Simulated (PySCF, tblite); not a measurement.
Isomers of C4H4FN3, one GFN2-xTB conformer each. Single-point energies are computed at PBE0/pcSseg-1 (PySCF, gas phase, no added dispersion term), electronic only.

```
       SMILES  GFN2-xTB relative energy (kcal/mol)
  C=Cn1cnnc1F                                  0.0
C=Cn1ncc(F)n1                                  6.7
   Cc1nncnc1F                                  1.1
 Cc1cnc(F)nn1                                  0.5
   Cc1ncnnc1F                                  2.1
```

Conformers: `[CH2:1]=[CH:2][n:3]1[cH:4][n:5][n:6][c:7]1[F:8]` with C1–C2–N3–C4 0°; `[CH2:1]=[CH:2][n:3]1[n:4][cH:5][c:6]([F:7])[n:8]1` with C1–C2–N3–N4 180°.

**Question.** What does PBE0/pcSseg-1 give for the same structures?

**Answer.** 
```json
{"SMILES": "Cc1nncnc1F", "PBE0/pcSseg-1 E (Eh)": "-418.38438", "PBE0/pcSseg-1 (kcal/mol)": "0.0", "GFN2-xTB (kcal/mol)": "1.1", "point group": "Cs"}
{"SMILES": "Cc1cnc(F)nn1", "PBE0/pcSseg-1 E (Eh)": "-418.38242", "PBE0/pcSseg-1 (kcal/mol)": "1.2", "GFN2-xTB (kcal/mol)": "0.5", "point group": "Cs"}
{"SMILES": "Cc1ncnnc1F", "PBE0/pcSseg-1 E (Eh)": "-418.38048", "PBE0/pcSseg-1 (kcal/mol)": "2.4", "GFN2-xTB (kcal/mol)": "2.1", "point group": "Cs"}
{"SMILES": "C=Cn1cnnc1F", "PBE0/pcSseg-1 E (Eh)": "-418.36446", "PBE0/pcSseg-1 (kcal/mol)": "12.5", "GFN2-xTB (kcal/mol)": "0.0", "point group": "Cs"}
{"SMILES": "C=Cn1ncc(F)n1", "PBE0/pcSseg-1 E (Eh)": "-418.36017", "PBE0/pcSseg-1 (kcal/mol)": "15.2", "GFN2-xTB (kcal/mol)": "6.7", "point group": "Cs"}
```

GFN2-xTB puts C=Cn1cnnc1F lowest instead; measured from each level's own lowest isomer, the values differ by up to 12.5 kcal/mol (C=Cn1cnnc1F: 0.0 against 12.5). As drawn, the highest has a C=C bond outside aromatic rings, which the lowest lacks. Neighbours under 2.5 kcal/mol apart (Cc1nncnc1F and Cc1cnc(F)nn1; Cc1cnc(F)nn1 and Cc1ncnnc1F) can change places with a better method, another conformer or zero-point energy.

**Question.** Which frontier levels, dipoles and rotational constants go with these structures?

**Answer.** 
```
       SMILES  HOMO (eV, PBE0/pcSseg-1)  LUMO (eV)  dipole (D)     A, B, C (MHz)
   Cc1nncnc1F                     -7.29      -2.10        1.67  3343, 2434, 1421
 Cc1cnc(F)nn1                     -7.26      -2.38        4.25  6094, 1588, 1270
   Cc1ncnnc1F                     -7.28      -2.21        3.22  3352, 2430, 1421
  C=Cn1cnnc1F                     -7.82      -1.33        5.43  3628, 2057, 1313
C=Cn1ncc(F)n1                     -7.23      -1.34        1.21  5348, 1547, 1200
```

**Question.** What happens when harmonic zero-point energies from GFN2-xTB frequencies are added?

**Answer.** 
```csv
SMILES,ZPE (kcal/mol),electronic (kcal/mol),with ZPE (kcal/mol)
Cc1nncnc1F,50.8,0.0,0.0
Cc1cnc(F)nn1,50.8,1.2,1.2
Cc1ncnnc1F,50.7,2.4,2.4
C=Cn1cnnc1F,51.2,12.5,12.9
C=Cn1ncc(F)n1,51.3,15.2,15.7
```

The zero-point energies span 0.6 kcal/mol. The order is unchanged.

Wall time of the runs with 12 atoms in the input, where recorded: PBE0/pcSseg-1 NMR shielding in PySCF (5 runs), 17 to 48 s each. They ran on one thread of AMD EPYC 7R43 or Arm Neoverse N1 (where recorded). The times give a sense of scale. Some hosts were shared with other jobs, which can slow a run.
